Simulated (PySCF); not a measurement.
Finite-field polarisability of Sn+ (tin, charge +1)

[Kr] 4d10 5s2 5p1, 2P determinant. All numbers are calculated (PySCF 2.14, the spin-free X2C one-electron Hamiltonian (Gaussian nucleus), in ANO-RCC-VTZP (7s6p4d2f1g, 68 functions)). Frozen: [Kr] 4d10. Energy changes in a uniform field (μhartree):

| axis | F (au) | HF | MP2 | CCSD | CCSD(T) |
| --- | --- | --- | --- | --- | --- |
| x | 0.0028 | -99.025 | -96.545 | -95.539 | -95.481 |
| x | 0.0056 | -396.110 | -386.194 | -382.169 | -381.937 |
| y | 0.0027 | -98.890 | -97.324 | -96.685 | -96.648 |
| y | 0.0054 | -395.649 | -389.383 | -386.827 | -386.677 |

By symmetry the remaining axis equals x.

**Question.** Derive α along x at CCSD(T) from the two fields.

**Answer.** With ΔE = −αF²/2 − γF⁴/24, α = −(16 ΔE(F) − ΔE(2F))/(6F²) = 24.36 bohr³.

**Question.** And the mean polarisability at each level?

**Answer.** The components xx, yy, zz at CCSD(T) are 24.36, 26.51, 24.36, the third axis being equal by symmetry to one of the two computed. Means: HF 25.88, MP2 25.32, CCSD 25.09, CCSD(T) 25.08 bohr³.

The basis has no added diffuse functions, which lowers α.
